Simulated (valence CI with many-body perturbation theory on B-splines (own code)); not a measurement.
**Db23+: calculated level list**

Level of theory: relativistic CI+MBPT: four valence electrons over a frozen Dirac-Fock core [Xe] 4f14 5d10, a basis of 8 s, 8 p, 9 d, 9 f, 6 g, 3 h, 2 i functions for each j, with the one-electron correlation potential Σ1, the two-electron term Σ2, the three-electron term Σ3, Breit, model QED; selected CI, second order for the rest (own B-spline code, finite nucleus).

No measured levels were compared; by estimate terms of the open shell hold to a few per cent of their energy, and close levels can change places; configurations with another count of f electrons can be misplaced by thousands of cm⁻¹. Core correlation moves these levels by up to 19000 cm⁻¹, and in measured spectra 5 to 20 % of such shifts remained as error; rates that hang on mixing are uncertain with them. The start configuration was taken from a lighter ion of the sequence.

Levels 46 to 66 of 66, with energies above the lowest level, (5f5/2^2 6s^2) J=4. "Leading %" is the weight of the configuration and term that name the level; weights of strongly mixed levels are sums over their largest components and can fall short. In the jj column 3d3/2^4 stands for four electrons in 3d with j = 3/2. Lifetimes count E1, E2, E3, M1 and M2 decay at the calculated energies, and are blank where another channel may lead or the interval is too uncertain; long ones can be off by a factor of two.

```csv
No.,Configuration,Term,J,E (cm⁻¹),Leading %,Lifetime,Second component,Leading jj
46,5f³6s,³I°,6,154540,45,114 μs,26 % 5f³6s ³K°,5f5/2 5f7/2^2 6s (84 %)
47,5f³6s,³H°,4,154720,44,1.49 μs,26 % 5f³6s ³G°,5f5/2^2 5f7/2 6s (81 %)
48,5f³6s,³H°,5,157690,41,5.58 μs,25 % 5f³6s ⁵G°,5f5/2 5f7/2^2 6s (89 %)
49,5f³6s,⁵F°,4,159830,31,3.31 μs,25 % 5f³6s ¹G°,5f5/2 5f7/2^2 6s (85 %)
50,5f³6s,⁵I°,8,159930,43,1.06 ms,40 % 5f³6s ³L°,5f5/2 5f7/2^2 6s (51 %)
51,5f³6s,³H°,6,164640,52,6.92 μs,30 % 5f³6s ³I°,5f5/2 5f7/2^2 6s (87 %)
52,5f³6s,³D°,2,165580,32,1.49 μs,21 % 5f³6s ⁵S°,5f5/2 5f7/2^2 6s (76 %)
53,5f³6s,³D°,3,165700,35,1.69 μs,22 % 5f³6s ³G°,5f5/2 5f7/2^2 6s (92 %)
54,5f³6s,⁵D°,4,167500,46,3.82 μs,14 % 5f³6s ³H°,5f5/2 5f7/2^2 6s (68 %)
55,5f⁴,⁵I,4,169990,54,13.2 μs,33 % 5f⁴ ³H,5f5/2^4 (86 %)
56,5f³6s,⁵D°,4,170350,32,6.02 μs,29 % 5f³6s ³G°,5f5/2 5f7/2^2 6s (73 %)
57,5f³6s,¹H°,5,170480,38,3.13 μs,28 % 5f³6s ³H°,5f5/2 5f7/2^2 6s (88 %)
58,5f³6s,³I°,7,171010,50,151 μs,39 % 5f³6s ³L°,5f5/2 5f7/2^2 6s (91 %)
59,5f³6s,³S°,1,171630,37,1.41 μs,30 % 5f³6s ³D°,5f5/2 5f7/2^2 6s (94 %)
60,5f³6s,³P°,0,173830,67,2.21 μs,32 % 5f³6s ⁵D°,5f5/2 5f7/2^2 6s (99 %)
61,5f³6s,⁵G°,6,174820,36,1.34 μs,32 % 5f³6s ³I°,5f5/2 5f7/2^2 6s (88 %)
62,5f³6s,³F°,3,175100,46,2.23 μs,34 % 5f³6s ³D°,5f5/2 5f7/2^2 6s (95 %)
63,5f³6s,¹H°,5,176090,30,1.77 μs,26 % 5f³6s ³H°,5f5/2 5f7/2^2 6s (66 %)
64,5f³6s,¹D°,2,179980,38,894 ns,28 % 5f³6s ³D°,5f5/2 5f7/2^2 6s (89 %)
65,5f³6s,³D°,1,181340,31,1.10 μs,22 % 5f³6s ¹P°,5f5/2 5f7/2^2 6s (95 %)
66,5f³6s,³I°,7,181580,85,1.10 μs,7 % 5f³6s ³K°,5f5/2 5f7/2^2 6s (98 %)
```

Where two levels of one J and parity lie close, their mixing, g and order are uncertain.

Time and hardware: the run behind this took 7.5 min (wall time) on one thread of Arm Neoverse V1. The host was shared, so the time is rough.
